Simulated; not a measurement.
Reaction (ligand exchange at the Sn–C bond): `C[CH](C)[Sn][OH]` + NH₃ → `[NH2][Sn][OH]` + `CCC`

Calculated with an electronic-structure code (gas phase, PBE0-D4/def2-TZVP geometries, no zero-point term in ΔE). CCSD(T)/CBS adds triple-zeta CCSD(T) − MP2 to the extrapolated MP2 energy (def2 sets, frozen cores). This one scheme is used for every species. DFT in def2-TZVPP. HSE06 is defined as in plane-wave codes. def2 core potentials past Kr. For Sn outer-core shells are correlated without core-valence functions, which leaves a few kJ/mol of doubt a bond. One conformer a species, not always the lowest.

```
             level  ΔE (eV)
           PBE0-D4    -0.85
              BLYP    -1.02
             HSE06    -0.92
RPA@PBE/def2-TZVPP    -0.80
```

**Question.** What does CCSD(T)/CBS give? (Estimate.)

**Answer.** The program gave: -0.85 eV. The listed levels differ from it by 0.00, -0.17, -0.07, 0.05 eV.

Largest T1 diagnostic among the species: 0.017.

The D4 term adds +0.13 eV with B3LYP and +0.07 eV with PBE0; it sums over pairs of atoms, weighted by their polarisabilities, and B3LYP, whose exchange is more repulsive, gets the larger term. In def2-TZVPP, CCSD(T) changes the Hartree–Fock value by +0.27 eV (the triples alone add +0.04 eV) and MP2 changes it by +0.27 eV.

B3LYP here is the variant with VWN-RPA as its local correlation; programs differ in this.

CCSD(T)/CBS has its own doubt, a few kJ/mol and more with outer-core shells, so smaller differences from it don't rank the levels.

Wall-clock times of runs on species here (4 to 13 atoms): PBE0-D4/def2-TZVPP single point (4 runs), 0.46 to 2.5 s each; PBE0-D4/def2-TZVP relaxation (4 runs), 2.4 to 27 s each; CCSD(T)/def2-TZVPP single point (4 runs), 1.6 s to 5.2 min each; PBE0-D4/def2-TZVP vibrational analysis (4 runs), 7.5 s to 3 min each. They ran on 2 to 8 threads of various AMD EPYC and Arm Neoverse processors (where recorded). Some hosts were shared with other jobs. The program was a development build.
